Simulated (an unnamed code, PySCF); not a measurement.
Reaction R1 → P1, each structure at its B3LYP-D3(BJ)/def2-TZVP stationary point, reached from a drawn start; harmonic modes at that level show minima.
R1, F4H4 (SMILES F.F.F.F) (charge 0, multiplicity 1):
```xyz
8

F     -3.7254    -0.7775     0.0000
H     -2.9866    -0.2019     0.0000
F     -1.5401     0.7188     0.0000
H     -0.7358     0.2236     0.0000
F      0.6870    -0.5877     0.0000
H      1.5035    -0.1175     0.0000
F      3.0060     0.6196     0.0000
H      3.7913     0.1226     0.0000
```
P1, F4H4 (SMILES F.F.F.F) (charge 0, multiplicity 1):
```xyz
8

F      1.7599    -0.0241     0.0000
H      1.2194     0.7712     0.0000
F      0.0241     1.7599     0.0000
H     -0.7712     1.2194     0.0000
F     -1.7599     0.0241     0.0000
H     -1.2194    -0.7712     0.0000
F     -0.0241    -1.7599     0.0000
H      0.7712    -1.2194     0.0000
```

P less R. No zero-point or thermal terms. One arrangement of each flexible species, with no search for the lowest. No counterpoise correction.

Cores are frozen in the correlated methods.

Programs: unnamed code; PySCF for the D3/D4 terms. Each number belongs to the level named beside it.

| level | reaction energy (kJ/mol) |
|---|---|
| HF/aug-cc-pVDZ | -19.5 |
| BLYP/def2-TZVPPD | -47.3 |
| revPBE/def2-TZVPPD | -39.2 |
| revPBE-D3(BJ)/def2-TZVPPD | -45.3 |
| r2SCAN-D4/def2-TZVPPD | -56.3 |
| B3LYP-D3(BJ)/def2-TZVPPD | -50.2 |
| BHLYP-D4/def2-TZVPPD | -44.9 |
| CAM-B3LYP/def2-TZVPPD | (withheld) |
| SCS-MP2/aug-cc-pVQZ | (withheld) |

### Question
Fill in the missing entries.

### Answer

- CAM-B3LYP/def2-TZVPPD, reaction energy (kJ/mol): -52.8
- SCS-MP2/aug-cc-pVQZ, reaction energy (kJ/mol): -38.5
